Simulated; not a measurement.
The same silylene extrusion along the group F, Cl, Br.

Gas-phase electronic energies from the program, PBE0-D4/def2-TZVP geometries. CBS: MP2 limit from def2 TZ/QZ plus the TZ coupled-cluster correction, frozen cores. This one scheme is used for every species. For Br outer-core shells are correlated without core-valence functions, which leaves a few kJ/mol of doubt a bond. Scalar relativity is left out up to krypton. Each species was taken in one conformer, which may not be the lowest.

| reaction | CCSD(T)/CBS(def2) (kcal/mol) |
| --- | --- |
| `F[SiH2]C[SiH3]` → `C[SiH3]` + `F[SiH]` | ? |
| `[SiH3]C[SiH2]Cl` → `C[SiH3]` + `[SiH]Cl` | 49.4 |
| `[SiH3]C[SiH2]Br` → `C[SiH3]` + `[SiH]Br` | 48.6 |

Question: Fill in the missing values. (An estimate is asked.)

Answer: The calculation gave: `F[SiH2]C[SiH3]` → `C[SiH3]` + `F[SiH]`: +51.2 kcal/mol.

Largest T1 diagnostic: 0.015, for `F[SiH]`.

Wall-clock times of runs on species here: PBE0-D4/def2-TZVP vibrational analysis (5 runs), 3.7 s to 3.5 min each. They ran on 2 to 4 threads of Arm Neoverse V2 (where recorded). Some shared hosts; development build.
